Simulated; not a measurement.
Born–Oppenheimer molecular dynamics of BCl₂FH (5 atoms, charge 0, multiplicity 2). It starts at the highest image of a converged band. Of that band: Neighbouring images differ by up to 2.5 eV, so the band resolves the path poorly. A vibrational analysis at the climbing image gives 2 clearly imaginary modes (1395i, 583i cm⁻¹): a point of higher order. A lower path may pass nearby, or the ends, which weren't checked, may share the extra mode.

The calculation used UKS PBE0/def2-SVP.

```
ensemble                      : NVE (velocity Verlet)
time step                     : 0.5 fs
steps asked                   : 200
starting velocities drawn for : 100 K
seed                          : 3006
```

First frame:

```xyz
5
Properties=species:S:1:pos:R:3
B 0.000 0.000 -0.107
F 0.000 0.000 1.672
Cl 1.522 0.000 -0.928
Cl -1.522 0.000 -0.928
H 0.000 0.000 2.792
```

(1) What does the run give?

(2) What happens to the structure?

(3) How do temperature and energy run in time?

## Answers

(1) All steps were run.

```json
{"steps done": "200", "time covered": "100 fs", "mean temperature over the second half": "4439 K", "spread of the potential energy over the second half": "105.9 meV per atom", "mean potential energy of the second half above the start": "-336.7 meV per atom"}
```

The conserved energy stayed within 1.2 meV per atom of its start (net change -1 meV per atom), so the integration is sound. The kinetic energy rose, since the run started high on the potential surface and went downhill. It ends in pieces (BCl2F + H), so much of that is their flight and rotation, not heat. A run of 0.1 ps of so small a system gives no equilibrium averages.

(2) Between its relaxed ends the band would form F2–H5 and break B1–F2. These pairs go: F2–H5 1.12 → 12.82 Å, B1–F2 1.78 → 1.29 Å. In the last frame they stand as before the step (other bonds may differ from the relaxed reactants and products). It ends as BCl2F + H. Pairs count as bonded within 1.25 times the sum of covalent radii (0.12 Å more for H–H). This is one draw of velocities; another would differ in detail.

(3) 
| time (fs) | T (K) | potential energy less start (eV) | conserved less start (meV/atom) |
| --- | --- | --- | --- |
| 0 | 100 | 0.000 | 0.00 |
| 8 | 208 | -0.042 | 0.05 |
| 16 | 4173 | -1.580 | -0.11 |
| 24 | 3381 | -1.269 | 0.72 |
| 32 | 5108 | -1.943 | -0.13 |
| 40 | 3843 | -1.451 | 0.05 |
| 48 | 4273 | -1.618 | 0.05 |
| 56 | 5688 | -2.168 | -0.24 |
| 64 | 2296 | -0.851 | 0.09 |
| 72 | 5304 | -2.019 | -0.25 |
| 80 | 3935 | -1.487 | 0.08 |
| 88 | 4546 | -1.724 | -0.03 |
| 96 | 4155 | -1.572 | 0.07 |

The run took 5.7 min on 2 threads of Arm Neoverse V1 (shared host), peak memory 0.18 GiB.
